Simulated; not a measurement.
A structure relaxed at PBE-D4/def2-SVP, charge 0, singlet:

```xyz
58

C    10.820   -2.050   -3.881
Si   10.100   -0.564   -2.962
C    10.827   -0.435   -1.222
C    10.418    1.030   -3.928
C     8.273   -0.810   -2.808
C     7.050   -0.977   -2.708
C     5.662   -1.182   -2.615
C     4.786   -2.004   -3.320
C     3.491   -1.787   -2.781
C     3.646   -0.841   -1.772
C     2.718   -0.221   -0.874
C     2.866    0.723    0.135
C     1.569    0.940    0.674
C     0.705    0.115   -0.037
C    -0.706   -0.113    0.036
C    -1.571   -0.937   -0.676
C    -2.867   -0.721   -0.136
C    -2.719    0.223    0.874
C    -3.646    0.841    1.774
C    -3.491    1.786    2.784
C    -4.785    2.002    3.323
C    -5.662    1.182    2.617
C    -7.050    0.976    2.710
C    -8.273    0.810    2.809
Si  -10.100    0.563    2.961
C   -10.754    1.789    4.242
C   -10.423   -1.216    3.515
C   -10.888    0.879    1.272
O    -4.955    0.472    1.667
O    -1.404    0.594    0.980
O     1.403   -0.592   -0.980
O     4.955   -0.471   -1.666
H    10.622   -2.992   -3.332
H    11.919   -1.940   -3.992
H    10.381   -2.143   -4.895
H    10.377    0.412   -0.666
H    11.924   -0.271   -1.270
H    10.640   -1.363   -0.644
H     9.963    1.902   -3.415
H     9.986    0.970   -4.948
H    11.508    1.217   -4.024
H     5.072   -2.679   -4.133
H     2.549   -2.255   -3.081
H     3.809    1.192    0.435
H     1.282    1.616    1.486
H    -1.284   -1.612   -1.489
H    -3.810   -1.189   -0.436
H    -2.548    2.253    3.084
H    -5.071    2.677    4.137
H   -10.552    2.834    3.934
H   -10.279    1.623    5.231
H   -11.851    1.671    4.364
H    -9.959   -1.414    4.503
H   -11.513   -1.406    3.599
H   -10.002   -1.939    2.788
H   -10.699    1.917    0.933
H   -10.476    0.189    0.507
H   -11.986    0.723    1.319
```

**Question.** Give its formula, name or SMILES.

**Answer.** `C[Si](C)(C)C#Cc1ccc(-c2ccc(-c3ccc(-c4ccc(C#C[Si](C)(C)C)o4)o3)o2)o1`.

**Question.** Summarise the bond lengths by kind (pairs closer than 1.2 times the sum of covalent radii, bridged metal pairs left out).

**Answer.** 19 × C–C 1.24 to 1.43 Å; 8 × C–O 1.36 to 1.38 Å; 8 × C–Si 1.85 to 1.89 Å; 26 × C–H 1.09 to 1.11 Å.

Single mean-field runs in def2-SVP are fitted with def2-universal-jkfit.

Timing: the PBE-D4/def2-SVP relaxation behind this (58 atoms in its input) took 34 s of wall time on one NVIDIA H100 GPU, with 2 threads of AMD EPYC 7R13. Launch command: `dft run in.yaml --threads 2 --pin off --events-out ev --progress --plain --max-ram 32768MiB --backend cuda --devices 0, --max-vram 18GiB`. The host and GPU were shared with other jobs. The program was a development build.
